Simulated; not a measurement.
Results of a calculation; reference values are marked as such.
Question: Ds, 110 electrons, occupied as [Rn] 5f14 6d(up 4.5, down 4.5) 7s(up 0.5, down 0.5) (fractional occupations, a model configuration). Code: a radial shooting solver on a logarithmic mesh with Libxc functionals. Model: scalar-relativistic Kohn-Sham, PBE, spin-polarised, spherical densities, point nucleus. Some entries of the table are withheld. Estimate them.

orbital,occ.,eigenvalue (eV),<r^2> (bohr^2),r(max) (bohr)
1s,2,(1),0.0001479,0.005465
2s,2,-37175.34,0.002160,0.03530
2p,6,-28081.03,0.002233,0.03265
3s,2,-9900.224,0.01406,0.1021
3p,6,-7472.795,0.01680,0.1106
3d,10,-5983.996,0.01432,0.09152
4s,2,-2791.912,0.06297,0.2265
4p,6,-2008.160,0.07956,0.2531
4d,10,-1441.341,0.08582,0.2558
4f,14,-906.9580,0.07805,0.2160
5s,2,-705.3562,0.2451,0.4529
5p,6,-446.9764,0.3295,0.5187
5d,10,-242.7466,0.4266,(2)
6s,2,-119.3840,1.050,0.9071
5f,14,-55.5979,0.6612,(3)
6p,6,-52.6251,1.698,1.109
7s,1,-8.1016,7.916,2.209
6d,9,-5.6812,4.504,1.494

Answer: 
(1) 1s eigenvalue (eV): -184233.4
(2) 5d r(max) (bohr): 0.5715
(3) 5f r(max) (bohr): 0.6396

Time and hardware: the calculation behind this took 0.4 s of wall time on one thread (processor not recorded).
